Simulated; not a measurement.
Reactions of CH₃BrClIn, SMILES `[CH3][In]([Cl])[Br]`.

Computed with an electronic-structure code on PBE0-D4/def2-TZVP structures; ΔE is electronic, products minus reactants. CBS: MP2 limit from def2 TZ/QZ plus the TZ coupled-cluster correction, frozen cores. This one scheme is used for every species. DFT in def2-TZVPP. Elements past krypton have def2 core potentials. For Br, In outer-core shells are correlated without core-valence functions, which leaves a few kJ/mol of doubt a bond. Scalar relativity is left out up to krypton. Each species was taken in one conformer, which may not be the lowest.

```csv
reaction,B2PLYP (kJ/mol),r2SCAN-D4 (kJ/mol),ωB97M-V (kJ/mol),CCSD(T)/CBS(def2) (kJ/mol)
`[CH3][In]([Cl])[Br]` + HCl → `[Cl][In]([Cl])[Br]` + CH₄,-115,-116,-113,-111
`[CH3][In]([Cl])[Br]` + ethanol → `CC[O][In]([CH3])[Cl]` + HBr,105,104,106,100
`[CH3][In]([Cl])[Br]` + dimethylamine → `C[N](C)[In]([CH3])[Br]` + HCl,112,113,112,100
`[CH3][In]([Cl])[Br]` + HBr → `[CH3][In]([Br])[Br]` + HCl,-18,-17,-17,-20
`[CH3][In]([Cl])[Br]` + H₂ → `[CH3][InH][Br]` + HCl,102,106,99,105
`[CH3][In]([Cl])[Br]` + H₂S → `[CH3][In]([SH])[Cl]` + HBr,45,43,44,44
`[CH3][In]([Cl])[Br]` + HBr → `[Cl][In]([Br])[Br]` + CH₄,-134,-135,-132,-133
`[CH3][In]([Cl])[Br]` + H₂ → `[CH3][InH][Cl]` + HBr,119,122,116,124
`[CH3][In]([Cl])[Br]` + H₂O → `[CH3][In]([OH])[Br]` + HCl,83,85,86,85
`[CH3][In]([Cl])[Br]` + H–F → `[CH3][In]([F])[Cl]` + HBr,69,69,71,78
```

Largest T1 diagnostic: 0.014, for `CC[O][In]([CH3])[Cl]`.

Wall-clock times of runs on species here (2 to 15 atoms): PBE0-D4/def2-TZVPP single point (20 runs), 0.05 to 13 s each on 2 to 4 threads, plus one NVIDIA H100 GPU for 2 of the runs; PBE0-D4/def2-TZVP vibrational analysis (18 runs), 0.15 s to 3.6 min each on 2 to 4 threads, plus one NVIDIA H100 GPU for one of the runs. They ran on various AMD EPYC and Arm Neoverse processors (where recorded). Some hosts and some GPUs were shared, so the times are rough. The program was a development build.
